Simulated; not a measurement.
All-electron atom: the scandium ion Sc+ in [Ar] 3d1 4s1 (the NIST ground configuration). All-electron calculation, non-relativistic Kohn-Sham, LDA (Slater exchange, Perdew-Wang correlation), spin-polarised, spherical densities, point nucleus; open shells are filled with parallel spins first. Program: a radial shooting solver on a logarithmic mesh with Libxc functionals.

Normalised radial functions P(r) = r R(r), r in bohr:

r	3s up
0.004098	0.0754
0.005379	0.0962
0.007004	0.1210
0.009194	0.1514
0.01197	0.1853
0.01571	0.2235
0.02046	0.2606
0.02686	0.2931
0.03497	0.3101
0.0459	0.2994
0.05977	0.2465
0.07846	0.1340
0.1022	-0.0351
0.1341	-0.2520
0.1746	-0.4519
0.2292	-0.5589
0.2984	-0.4753
0.3917	-0.1507
0.5101	0.3321
0.6695	0.8150
0.8788	1.0608
1.144	0.9780
1.502	0.6659
1.956	0.3396
2.567	0.1195
3.343	0.0287
4.388	0.0038
5.713	0.0003
7.499	0.0000
9.765	0.0000

3s up: eigenvalue -61.515 eV, 2 radial nodes at r = 0.0973, 0.428 bohr, <r> = 1.08 bohr, 90 % of the charge inside 1.63 bohr.

Time and hardware: the run behind this took 0.23 s of wall time on one thread (processor not recorded).
